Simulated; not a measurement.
Two isomers of CH6FNSi: A = `NC[SiH2]F`, B = `NC(F)[SiH3]`.

Computed with an electronic-structure code on PBE0-D4/def2-TZVP structures; ΔE is electronic, products minus reactants. CCSD(T)/CBS adds triple-zeta CCSD(T) − MP2 to the extrapolated MP2 energy (def2 sets, frozen cores). Functionals use def2-TZVPP. B3LYP here is the variant with VWN-RPA as its local correlation; programs differ in this. One conformer a species, not always the lowest.

(1) Which is lower in electronic energy at CCSD(T)/CBS, and by how much? (An estimate is asked.)

(2) Give E(B) − E(A) in kJ/mol with PBE-D4, BLYP-D4, B3LYP, B3LYP-D4, CCSD(T)/def2-TZVPP, HF/def2-TZVPP, LDA (SPW92). (An estimate is asked.)

(3) Does the order hold for the free energy at 298.15 K (harmonic terms from PBE0-D4)? (Estimate.)

Largest T1 diagnostic: 0.012.

## Answers

(1) Computed: A, by 192.5 kJ/mol.

(2) The program gave: PBE-D4 166.9, BLYP-D4 170.8, B3LYP 179.6, B3LYP-D4 179.0, CCSD(T)/def2-TZVPP 187.9, HF/def2-TZVPP 194.3, LDA (SPW92) 163.3. None reverses the order clearly.

(3) Computed: Yes: G(B) − G(A) = +186.6 kJ/mol, for one conformer each.

From BLYP to BHLYP (50 % exact exchange), in def2-TZVPP and without D4, E(B) − E(A) moves by +17.4 kJ/mol. Leaving LDA and LC-ωPBE aside and taking each functional with its dispersion term where it has one, the values, not all of them listed here, spread over 23.1 kJ/mol, from revPBE-D4 to PBE-QIDH. LDA lies −3.9 kJ/mol from PBE without D4.

Wall-clock times of runs on species here (10 atoms): revPBE-D4/def2-TZVPP single point (2 runs), 2.5 to 2.6 s each; LC-wPBE/def2-TZVPP single point (2 runs), 3.3 to 3.4 s each; B3LYP-D4/def2-TZVPP single point (2 runs), 5.5 to 6 s each; PBE0-D4/def2-TZVP vibrational analysis (2 runs), 2.5 min each. They ran on 2 threads of Arm Neoverse V1. The hosts were shared, and the program was a development build.
